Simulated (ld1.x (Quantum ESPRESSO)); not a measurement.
Building the TM semilocal potential for Fr (PBE, scalar-relativistic).

ld1.x (Quantum ESPRESSO) 7.5 was run on this input:

```
&input
   title='Fr', zed=87., rel=1, dft='PBE', iswitch=3,
   config='[Rn] 6d-2 7s1 7p0',
   nld=3, rlderiv=4.45, eminld=-2.0, emaxld=5.0, deld=0.02
 /
 &inputp
   pseudotype=1, tm=.true., lloc=1,
   nlcc=.false.,
   file_pseudopw='Fr.pp', file_wfcaegen='ae.wfc', file_wfcncgen='nc.wfc'
 /
3
7S  1  0   1.00   0.00  3.10  3.10  0.0
6D  3  2  -2.00   0.10  4.05  4.05  0.0
7P  2  1   0.00   0.00  4.10  4.10  0.0
 &test
   configts(1)='7s1 7p0'
 /
```

Command:

```bash
ld1.x < Fr.in > Fr.out
```

The program printed (shortened: banner, matrices, multipoles, cross overlaps and the repeated all-electron block are left out):

```
Program LD1 v.7.5
     --------------------------- All-electron run ----------------------------

     Fr
     scalar relativistic calculation

     atomic number is 87.00
     dft =PBE   lsd =0 sic =0 latt =0  beta=0.20 tr2=1.0E-14
     Exchange-correlation= PBE
                           (   1   4   3   4   0   0   0)
     mesh =1287 r(mesh) = 100.39294 a.u. xmin = -7.00 dx = 0.01250
     1 Ry =  13.60569312 eV, c = 137.03599908

     n l     nl                  e(Ry)          e(Ha)          e(eV)
     1 0     1S 1( 2.00)     -7454.2557     -3727.1278   -101420.3152
     2 0     2S 1( 2.00)     -1363.6448      -681.8224    -18553.3321
     2 1     2P 1( 6.00)     -1152.1225      -576.0612    -15675.4247
     3 0     3S 1( 2.00)      -336.3703      -168.1851     -4576.5508
     3 1     3P 1( 6.00)      -276.7859      -138.3930     -3765.8646
     4 0     4S 1( 2.00)       -81.3830       -40.6915     -1107.2723
     4 1     4P 1( 6.00)       -61.8903       -30.9452      -842.0611
     3 2     3D 1(10.00)      -220.7715      -110.3858     -3003.7498
     5 0     5S 1( 2.00)       -16.3009        -8.1504      -221.7846
     5 1     5P 1( 6.00)       -10.5502        -5.2751      -143.5433
     4 2     4D 1(10.00)       -40.8189       -20.4095      -555.3701
     6 0     6S 1( 2.00)        -2.0914        -1.0457       -28.4553
     5 2     5D 1(10.00)        -4.2350        -2.1175       -57.6198
     4 3     4F 1(14.00)       -17.9464        -8.9732      -244.1736
     6 1     6P 1( 6.00)        -0.8972        -0.4486       -12.2075
     7 0     7S 1( 1.00)        -0.1594        -0.0797        -2.1693
     7 1     7P 1( 0.00)        -0.0445        -0.0223        -0.6055

     final scf error:  1.7E-15 reached in  26 iterations

     Etot =  -48517.208602 Ry,  -24258.604301 Ha, -660110.251428 eV

     Ekin =   55907.774861 Ry,   27953.887430 Ha,  760664.027947 eV
     Encl = -121919.753412 Ry,  -60959.876706 Ha,-1658802.750553 eV
     Eh   =   18350.519882 Ry,    9175.259941 Ha,  249671.542162 eV
     Exc  =    -855.749933 Ry,    -427.874967 Ha,  -11643.070984 eV

     normalization and overlap integrals

     s(1S/1S) =  1.000000  <r> =   0.0148  <r2> =    0.0003  r(max) =   0.0090
     s(2S/2S) =  1.000000  <r> =   0.0622  <r2> =    0.0046  r(max) =   0.0528
     s(2P/2P) =  1.000000  <r> =   0.0572  <r2> =    0.0040  r(max) =   0.0443
     s(3S/3S) =  1.000000  <r> =   0.1604  <r2> =    0.0295  r(max) =   0.1491
     s(3P/3P) =  1.000000  <r> =   0.1635  <r2> =    0.0310  r(max) =   0.1491
     s(4S/4S) =  1.000000  <r> =   0.3501  <r2> =    0.1382  r(max) =   0.3317
     s(4P/4P) =  1.000000  <r> =   0.3751  <r2> =    0.1597  r(max) =   0.3531
     s(3D/3D) =  1.000000  <r> =   0.1484  <r2> =    0.0258  r(max) =   0.1220
     s(5S/5S) =  1.000000  <r> =   0.7497  <r2> =    0.6284  r(max) =   0.7023
     s(5P/5P) =  1.000000  <r> =   0.8475  <r2> =    0.8070  r(max) =   0.7859
     s(4D/4D) =  1.000000  <r> =   0.3914  <r2> =    0.1764  r(max) =   0.3576
     s(6S/6S) =  1.000000  <r> =   1.7622  <r2> =    3.4830  r(max) =   1.5826
     s(5D/5D) =  1.000000  <r> =   1.0341  <r2> =    1.2213  r(max) =   0.9018
     s(4F/4F) =  1.000000  <r> =   0.3972  <r2> =    0.1863  r(max) =   0.3156
     s(6P/6P) =  1.000000  <r> =   2.2592  <r2> =    5.7989  r(max) =   1.9330
     s(7S/7S) =  1.000000  <r> =   5.5138  <r2> =   34.7146  r(max) =   4.5795
     s(7P/7P) =  1.000000  <r> =   8.5605  <r2> =   84.0923  r(max) =   7.0048

     ------------------------ End of All-electron run ------------------------

     --------------------- Generating NC pseudopotential ---------------------

      Generating local pot.: lloc=1, matching radius rcloc =   4.1000

      Wfc   7S  rcut= 3.108  Using Troullier-Martins method

      Wfc   6D  rcut= 4.092  Using Troullier-Martins method

     ------------------- End of pseudopotential generation -------------------

     Computing logarithmic derivative in   4.43870
     Computing logarithmic derivative in   4.43870
     Computing the partial wave expansion
     R is outside the sphere for l=    0 j= 0.00
       no projector for channel:   1
     R is outside the sphere for l=    2 j= 0.00

     ---------------------- Testing the pseudopotential ----------------------

     Fr
     scalar relativistic calculation

     atomic number is 87.00   valence charge is  1.00
     dft =PBE   lsd =0 sic =0 latt =0  beta=0.20 tr2=1.0E-14
     mesh =1287 r(mesh) = 100.39294 xmin = -7.00 dx = 0.01250

     n l     nl             e AE (Ry)        e PS (Ry)    De AE-PS (Ry)
     1 0     7S   1( 1.00)       -0.15944       -0.15944        0.00000
     2 1     7P   1( 0.00)       -0.04450       -0.04467        0.00016

     eps = 6.7E-15  iter =  4

     Etot =  -48517.208602 Ry,  -24258.604301 Ha, -660110.251428 eV
     Etotps =    -0.276485 Ry,      -0.138242 Ha,      -3.761766 eV

     Ekin =       0.131773 Ry,       0.065886 Ha,       1.792863 eV
     Encl =      -0.278638 Ry,      -0.139319 Ha,      -3.791061 eV
     Ehrt =       0.163812 Ry,       0.081906 Ha,       2.228773 eV
     Ecxc =      -0.161609 Ry,      -0.080804 Ha,      -2.198797 eV
     Epseu=      -0.131823 Ry,      -0.065912 Ha,      -1.793543 eV

     ---------------------- End of pseudopotential test ----------------------
```

Generation and configuration tests took about 1.1 s on one core of a shared server CPU.

Transferability test of the new file with ld1.x, input:

```
&input
   title='Fr', zed=87., rel=1, dft='PBE', iswitch=2,
   config='[Rn] 6d-2 7s1 7p0'
 /
 &test
   file_pseudo='Fr.pp', nconf=3,
   configts(1)='7s1 7p0',
   configts(2)='7s0.5 7p0',
   configts(3)='7s0 7p1'
 /
```

```bash
ld1.x < Fr.test.in > Fr.test.out
```

Pseudopotential blocks of its output, shortened (energy terms left out; the distinct warnings before each block abridged to one line each):

```
     ---------------------- Testing the pseudopotential ----------------------

     n l     nl             e AE (Ry)        e PS (Ry)    De AE-PS (Ry)
     1 0     7S   1( 1.00)       -0.15944       -0.15944        0.00000
     2 1     7P   1( 0.00)       -0.04450       -0.04467        0.00016

     eps = 6.2E-15  iter = 47

     Etot =  -48517.208602 Ry,  -24258.604301 Ha, -660110.251428 eV
     Etotps =    -0.276485 Ry,      -0.138242 Ha,      -3.761766 eV

     ---------------------- End of pseudopotential test ----------------------

          ---------------------- Testing the pseudopotential ----------------------

     n l     nl             e AE (Ry)        e PS (Ry)    De AE-PS (Ry)
     1 0     7S   1( 0.50)       -0.29443       -0.28399       -0.01044  !
     2 1     7P   1( 0.00)       -0.14746       -0.14492       -0.00253

     eps = 9.0E-15  iter = 54

     Etot =  -48517.095869 Ry,  -24258.547934 Ha, -660108.717608 eV
     Etotps =    -0.165546 Ry,      -0.082773 Ha,      -2.252364 eV
     dEtot_ae =       0.112734 Ry
     dEtot_ps =       0.110939 Ry,   Delta E=       0.001795 Ry

     ---------------------- End of pseudopotential test ----------------------

          BEWARE! Errors in PS-KS equations
     ---------------------- Testing the pseudopotential ----------------------

     n l     nl             e AE (Ry)        e PS (Ry)    De AE-PS (Ry)
     1 0     7S   1( 0.00)       -0.21564       -0.06469       -0.15095  !
     2 1     7P   1( 1.00)       -0.09354       -0.00000       -0.09354  !

     eps = 7.8E-15  iter =101

     Etot =  -48517.090508 Ry,  -24258.545254 Ha, -660108.644679 eV
     Etotps =    -0.174823 Ry,      -0.087412 Ha,      -2.378589 eV
     dEtot_ae =       0.118094 Ry
     dEtot_ps =       0.101662 Ry,   Delta E=       0.016432 Ry

     ---------------------- End of pseudopotential test ----------------------
```
